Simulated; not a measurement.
Reactions of C4H8Si, SMILES `C=C=C[SiH2]C`.

Gas-phase electronic energies from the program, PBE0-D4/def2-TZVP geometries. CCSD(T)/CBS adds triple-zeta CCSD(T) − MP2 to the extrapolated MP2 energy (def2 sets, frozen cores). This one scheme is used for every species. One conformer a species, not always the lowest.

(1) Order these by ΔE at CCSD(T)/CBS, lowest first. (Estimate.)
A. `C=C=C[SiH2]C` + `C=CS` → `C=CS[SiH2]C` + `C=C=C`
B. `C=C=C[SiH2]C` + H₂ → `C=C=C` + `C[SiH3]`
C. `C=C=C[SiH2]C` + `C[CH]1[O][AlH]1` → `C=C=C[SiH3]` + `C[C]1(C)[O][AlH]1`
D. `C=C=C[SiH2]C` + `COC=O` → `C[SiH2]C=O` + `C=C=COC`
E. `C=C=C[SiH2]C` + `CO[SiH](N)O` → `C[SiH2][SiH](N)O` + `C=C=COC`
F. `C=C=C[SiH2]C` + `BNC` → `BN[SiH2]C` + `C=C=CC`
G. `C=C=C[SiH2]C` + H₂S → `C=C=CS` + `C[SiH3]`

Largest T1 diagnostic: 0.016, for `C[CH]1[O][AlH]1`.

Answers

(1) F (-65.1 kJ/mol), A (-44.3 kJ/mol), B (-2.6 kJ/mol), C (+29.6 kJ/mol), G (+65.1 kJ/mol), D (+146.3 kJ/mol), E (+208.8 kJ/mol).

Wall-clock times of runs on species here: PBE0-D4/def2-TZVP vibrational analysis (16 runs), 0.15 s to 3.8 min each. They ran on 2 to 4 threads of various Arm Neoverse and Intel Xeon processors (where recorded). Some shared hosts; development build.
